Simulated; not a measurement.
Problem. These are the eigenvalues of the occupied orbitals of an atom or ion with whole-number occupations (hartree). Method: Dirac Kohn-Sham, PBE, spin-unpolarised, spherical densities, finite nucleus; Fermi nuclear charge, rms radius of each element as measured or else 0.836 A^(1/3) + 0.57 fm; computed with a radial shooting solver on a logarithmic mesh with Libxc functionals.

| orbital | eigenvalue |
|---|---|
| 1s1/2 | -5638.690 |
| 2s1/2 | -1107.133 |
| 2p1/2 | -1074.122 |
| 2p3/2 | -823.1547 |
| 3s1/2 | -294.3299 |
| 3p1/2 | -278.7255 |
| 3p3/2 | -219.2190 |
| 3d3/2 | -194.7235 |
| 3d5/2 | -183.5731 |
| 4s1/2 | -84.73891 |
| 4p1/2 | -77.36501 |
| 4p3/2 | -60.97738 |
| 4d3/2 | -49.38537 |
| 4d5/2 | -46.52843 |
| 4f5/2 | -31.27144 |
| 4f7/2 | -30.46244 |
| 5s1/2 | -24.99633 |
| 5p1/2 | -21.86590 |
| 5p3/2 | -17.42782 |
| 5d3/2 | -12.80385 |
| 5d5/2 | -12.12948 |
| 6s1/2 | -8.43397 |
| 6p1/2 | -7.31278 |
| 5f5/2 | -6.77979 |
| 5f7/2 | -6.64712 |
| 6p3/2 | -6.26002 |

Which element is it, and in what charge state? The configuration may be excited. Open shells, if any, are shared by 2j + 1.

Solution. Z = 103, lawrencium, charge +10: Lr10+ in [Rn] 5f7. The list shows which subshells hold electrons but not how many an open one holds; the 1s level, -5638.7 hartree, gives Z - s = 106.2 by -(Z - s)^2/2, which with screening and relativity narrows Z to a few neighbours, and the depths of the outer levels then fix element, charge and occupations together.

The run behind this took 0.2 s on one thread (processor not recorded).
